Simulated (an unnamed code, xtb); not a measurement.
**A geometry optimisation of CHAlFSi with r2SCAN-D4/def2-SVP**

The starting geometry of this gas-phase doublet was built from a drawn formula by distance geometry and a force field; its bonds are those of `F[Si]#[C][AlH]`.

```
atom    x (Å)    y (Å)   z (Å)
   C   0.2189  -1.5926  1.1719
  Al   1.4567  -0.0540  1.1564
   F  -1.7724  -4.0995  1.1275
  Si  -0.7179  -2.7951  1.1524
   H   1.4688   0.9665  2.4046
```

**Question.** Predict what becomes of its bonds when it is optimised with r2SCAN-D4/def2-SVP.

**Answer.** It rearranges to `F[Si]1=[C][AlH]1`. Distances that change by over a tenth: C1–Si4 (1.52 → 1.74 Å). Contacts that close: Al2–Si4 (3.50 → 2.40 Å).

The energy falls by 1.91 eV over 17 steps:

| step | E − E(last) (eV) |
| --- | --- |
| 1 | 1.906 |
| 3 | 1.277 |
| 5 | 0.792 |
| 6 | 0.446 |
| 8 | 0.237 |
| 10 | 0.191 |
| 12 | 0.076 |
| 13 | 0.055 |
| 15 | 0.000 |
| 17 | 0.000 |

Final geometry (Å):

```csv
atom,x (Å),y (Å),z (Å)
C,0.5178,-1.7392,0.2634
Al,0.8337,-0.4764,1.5985
F,-1.5376,-3.7204,1.3452
Si,-0.5750,-2.4111,1.4333
H,1.4152,0.7724,2.3723
```

From the same start GFN2-xTB reaches the same bonding as this run.

No frequencies were run, so the end isn't proven a minimum. Open shells are spin-unrestricted. Run with the unnamed code, 91 s on 1 thread of Intel(R) Xeon(R) Platinum 8375C CPU @ 2.90GHz (Ice Lake) (shared host).
